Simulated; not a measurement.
Two isomers of C2H8FNSi: A = `C[Si](C)(N)F`, B = `C[SiH2]C(N)F`.

Isolated molecules relaxed with PBE0-D4/def2-TZVP; ΔE leaves out vibrations. CCSD(T)/CBS is the MP2 limit (def2-TZVPP, def2-QZVPP) plus CCSD(T) − MP2 in def2-TZVPP, frozen cores. Functionals use def2-TZVPP. B3LYP here is the variant with VWN-RPA as its local correlation; programs differ in this. Each species was taken in one conformer, which may not be the lowest.

(1) Which is lower in electronic energy at CCSD(T)/CBS, and by how much? (An estimate is asked.)

(2) Give E(B) − E(A) in kJ/mol with PBE-D4, B3LYP, ωB97M-V, HF/def2-TZVPP, B2PLYP, CCSD/def2-TZVPP, r2SCAN-D4. (An estimate is asked.)

Largest T1 diagnostic: 0.011.

Answers

(1) Computed: A, by 370.5 kJ/mol.

(2) Computed: PBE-D4 337.3, B3LYP 353.8, ωB97M-V 361.9, HF/def2-TZVPP 370.7, B2PLYP 363.9, CCSD/def2-TZVPP 367.3, r2SCAN-D4 361.7. None reverses the order clearly.

From PBE to PBE0 (25 % exact exchange), in def2-TZVPP and without D4, E(B) − E(A) moves by +14.3 kJ/mol.

Wall times of runs on species here (13 atoms): PBE-D4/def2-TZVPP single point (2 runs), 2.4 to 2.6 s each; CCSD(T)/def2-TZVPP single point (2 runs), 2.1 to 3.3 min each. They ran on 4 threads of Arm Neoverse V2 or Intel Xeon at 2.8 GHz. The hosts were shared with other jobs. The program was a development build.
